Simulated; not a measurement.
Consider the redistribution: `[OH][Al]([OH])[F]` + `COCS[SiH3]` → `C[O][Al]([OH])[OH]` + `FCS[SiH3]`.

Isolated molecules relaxed with PBE0-D4/def2-TZVP; ΔE leaves out vibrations. CBS: MP2 limit from def2 TZ/QZ plus the TZ coupled-cluster correction, frozen cores. DFT in def2-TZVPP. One conformer a species, not always the lowest.

| level | ΔE (kJ/mol) | difference from CCSD(T)/CBS |
| --- | --- | --- |
| PBE-D4 | 73.5 | -4.8 |
| r2SCAN-D4 | 74.0 | -4.3 |
| ωB97X-V | 71.0 | -7.3 |
| B2PLYP | 71.6 | -6.7 |
| HF/def2-TZVPP | 61.4 | -16.9 |
| MP2/def2-TZVPP | 83.8 | 5.5 |
| SCS-MP2/def2-TZVPP | 78.0 | -0.3 |
| CCSD/def2-TZVPP | 74.7 | -3.6 |
| HF/def2-QZVPP | 62.0 | -16.3 |
| CCSD/CBS(def2) | 75.7 | -2.6 |
| CCSD(T)/CBS | 78.3 | 0 |

Largest T1 diagnostic among the species: 0.012.

The D4 term adds +6.4 kJ/mol with B3LYP and +3.5 kJ/mol with PBE0; it sums over pairs of atoms, weighted by their polarisabilities, and B3LYP, whose exchange is more repulsive, gets the larger term. In def2-TZVPP, CCSD(T) changes the Hartree–Fock value by +16.0 kJ/mol (the triples alone add +2.7 kJ/mol) and MP2 changes it by +22.4 kJ/mol.

B3LYP here is the variant with VWN-RPA as its local correlation; programs differ in this.

CCSD(T)/CBS has its own doubt, a few kJ/mol and more with outer-core shells, so smaller differences from it don't rank the levels.

Wall-clock times of runs on species here (6 to 13 atoms): PBE-D4/def2-TZVPP single point (4 runs), 2 to 3.2 s each; r2SCAN-D4/def2-TZVPP single point (4 runs), 3.2 to 6.5 s each; PBE0-D4/def2-TZVP relaxation (4 runs), 20 to 44 s each; PBE0-D4/def2-TZVP vibrational analysis (3 runs), 79 s to 2.3 min each. They ran on 2 to 4 threads of AMD EPYC 7R43 or Arm Neoverse V1 (where recorded). Some hosts were shared, and the program was a development build.
